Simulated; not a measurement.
The numbers below are computed, except where a source is named.
Question: These are the eigenvalues of the occupied orbitals of an atom or ion with whole-number occupations (eV). Level of theory: scalar-relativistic Kohn-Sham, PBE, spin-unpolarised, spherical densities, point nucleus (a radial shooting solver on a logarithmic mesh with Libxc functionals).

| orbital | eigenvalue |
|---|---|
| 1s | -97207.03 |
| 2s | -18654.20 |
| 2p | -16048.05 |
| 3s | -5493.607 |
| 3p | -4753.163 |
| 3d | -4038.912 |
| 4s | -2153.865 |
| 4p | -1897.658 |
| 4d | -1621.158 |
| 4f | -1335.099 |

Which element is it, and in what charge state? The configuration may be excited.

Answer: Z = 85, astatine, charge +34: At34+ in [Kr] 4d10 4f5. The list shows which subshells hold electrons but not how many an open one holds; the 1s level, -3572.3 hartree, gives Z - s = 84.5 by -(Z - s)^2/2, which with screening and relativity narrows Z to a few neighbours, and the depths of the outer levels then fix element, charge and occupations together.

The run behind this took 0.13 s of wall time on one thread (processor not recorded).
